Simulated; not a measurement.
Species: neutral plutonium. Configuration: [Rn] 5f5.5 7s1.5 7p1 (fractional occupations, a model configuration). Calculated with a radial shooting solver on a logarithmic mesh with Libxc functionals: scalar-relativistic Kohn-Sham, SCAN, spin-polarised, spherical densities, finite nucleus; open shells are filled with parallel spins first (spin-orbit coupling, left out, can overturn this in heavy ions); meta-GGA in the generalised Kohn-Sham scheme; Fermi nuclear charge, rms radius 5.8948 fm.

Normalised radial functions P(r) = r R(r), r in bohr:

r          6s down  6p down
0.0008759   0.0645   0.0019
0.001036    0.0716   0.0024
0.001216    0.0787   0.0031
0.001438    0.0866   0.0041
0.001702    0.0948   0.0053
0.001997    0.1026   0.0069
0.002362    0.1107   0.0089
0.002794    0.1182   0.0116
0.003305    0.1247   0.0150
0.003879    0.1293   0.0192
0.004588    0.1319   0.0247
0.005428    0.1311   0.0317
0.00637     0.1263   0.0398
0.007535    0.1159   0.0503
0.008913    0.0989   0.0629
0.01046     0.0755   0.0769
0.01237     0.0431   0.0936
0.01464     0.0029   0.1117
0.01718    -0.0415   0.1292
0.02032    -0.0912   0.1461
0.02404    -0.1389   0.1586
0.02821    -0.1756   0.1629
0.03337    -0.1959   0.1553
0.03947    -0.1881   0.1306
0.04632    -0.1475   0.0884
0.05479    -0.0683   0.0241
0.06481     0.0403  -0.0554
0.07606     0.1515  -0.1335
0.08998     0.2448  -0.1990
0.1064      0.2762  -0.2241
0.1259      0.2164  -0.1879
0.1478      0.0726  -0.0907
0.1748     -0.1330   0.0600
0.2068     -0.3156   0.2136
0.2426     -0.3847   0.3050
0.287      -0.2891   0.2897
0.3395     -0.0328   0.1425
0.3984      0.2728  -0.0847
0.4713      0.5150  -0.3270
0.5575      0.5394  -0.4610
0.6543      0.3184  -0.4184
0.774      -0.0924  -0.1909
0.9156     -0.5466   0.1609
1.074      -0.8754   0.5078
1.271      -1.0084   0.7712
1.503      -0.9401   0.8901
1.764      -0.7527   0.8535
2.087      -0.5106   0.7048
2.469      -0.2905   0.5060
2.897      -0.1455   0.3254
3.427      -0.0576   0.1769
4.054      -0.0184   0.0822
4.796      -0.0054   0.0355
5.628      -0.0014   0.0143
6.658      -0.0003   0.0045
7.876      0.0000   0.0011
9.242      0.0000   0.0003
10.93      0.0000   0.0000
12.93      0.0000   0.0000
15.18      0.0000   0.0000
17.95      0.0000   0.0000

6s down: eigenvalue -51.775 eV, 5 radial nodes at r = 0.0148, 0.0611, 0.157, 0.346, 0.748 bohr, <r> = 1.43 bohr, 90 % of the charge inside 2.04 bohr. 6p down: eigenvalue -24.925 eV, 4 radial nodes at r = 0.0578, 0.164, 0.377, 0.852 bohr, <r> = 1.76 bohr, 90 % of the charge inside 2.55 bohr.

Empty levels of this run are not shown, since the potential may be unsettled where no density lies.

The run behind this took 0.75 s (wall time) on one thread (processor not recorded).
